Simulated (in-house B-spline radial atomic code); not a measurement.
The outermost shell (largest non-relativistic mean radius) with and without relativity; Dirac values are averaged over j. Computed with a B-spline radial code for spherical atoms: non-relativistic Hartree-Fock and Dirac-Hartree-Fock, averages of the configuration (point nuclei without relativity, finite nuclei with it).

| ion | configuration | outermost shell | radius non-relativistic (bohr) | radius Dirac (bohr) | radius change (%) | level non-relativistic (eV) | level Dirac (eV) | spin-orbit splitting (eV) |
| --- | --- | --- | --- | --- | --- | --- | --- | --- |
| F4+ | [He] 2s2 2p1 | 2s | 0.8429 | 0.84184 | -0.12597 | -127.036 | -127.19 | - |
| Sc4+ | [Ne] 3s2 3p5 | 3p | 1.0962 | 1.0945 | -0.15372 | -92.640 | -92.701 | 0.60697 |
| Se4+ | [Ar] 3d10 4s2 | ? | ? | ? | ? | ? | ? | ? |
| Kr4+ | [Ar] 3d10 4s2 4p2 | ? | ? | ? | ? | ? | ? | ? |
| At4+ | [Xe] 4f14 5d10 6s2 6p1 | 6p | 2.2718 | 2.1895 | -3.6206 | -45.700 | -47.027 | 4.539 |
| Hs4+ | [Rn] 5f14 6d4 | 6d | 1.7175 | 1.7584 | 2.384 | -51.950 | -49.452 | 2.2692 |

Question: Fill in the row of Se4+.

Answer: outermost shell: 4s; radius non-relativistic (bohr): 1.6448; radius Dirac (bohr): 1.621; radius change (%): -1.448; level non-relativistic (eV): -64.852; level Dirac (eV): -65.824.

Question: Fill in the row of Kr4+.

Answer: outermost shell: 4p; radius non-relativistic (bohr): 1.6216; radius Dirac (bohr): 1.6132; radius change (%): -0.51796; level non-relativistic (eV): -62.628; level Dirac (eV): -62.829; spin-orbit splitting (eV): 0.9529.

Timing: 12 timed runs behind this took 0.02 to 1.9 s of wall time each (median 0.47 s), on one thread (processor not recorded).
